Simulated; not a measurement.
System: BiBr, net charge 0, triplet state. 
Structure (B3LYP-D3(BJ)/def2-TZVP minimum search):
```xyz
2

Bi     0.0000     0.0000    -0.7739
Br     0.0000     0.0000     1.8353
```
Charge 0, spin multiplicity 3.

Property: vertical electron affinity (to the doublet state of charge -1; a negative value means that the extra electron is unbound and the number depends on the basis; each state is the SCF solution reached for its spin), in eV. Frozen core in correlated methods unless marked; unrestricted references for open shells; no spin-orbit coupling. The frozen core is the preceding noble-gas configuration, with the filled d and f shells of earlier blocks. In def2 rows, elements after Kr have scalar-relativistic effective core potentials. Rows without aug- sets lack part of the diffuse shells that anions need, so they hang on the basis. Basis-set limits of correlation are two-point, X^-3; Hartree-Fock from the larger set.

| level | program | vertical electron affinity (eV) |
|---|---|---|
| PBE/def2-TZVPD | unnamed code | 1.22 |
| r2SCAN/def2-TZVPD | unnamed code | 1.18 |
| B3LYP/def2-TZVPD | unnamed code | 1.37 |
| PBE0/def2-TZVPD | unnamed code | 1.25 |
| CAM-B3LYP/def2-TZVPD | unnamed code | 1.39 |
| wB97M-V/def2-TZVPD | unnamed code | 1.34 |
| wB97X-V/def2-TZVPD | unnamed code | 1.39 |
| CCSD/def2-TZVPPD | unnamed code | 1.11 |
| CCSD/def2-QZVPPD | unnamed code | 1.22 |
| CCSD/CBS(def2-TZVPPD,def2-QZVPPD) | unnamed code | 1.28 |
| CCSD(T)/def2-SVPD | unnamed code | 0.83 |
| CCSD(T)/def2-TZVPPD | unnamed code | 1.13 |
| CCSD(T)/def2-QZVPPD | unnamed code | 1.26 |
| CCSD(T)/CBS(def2-TZVPPD,def2-QZVPPD) | unnamed code | 1.33 |
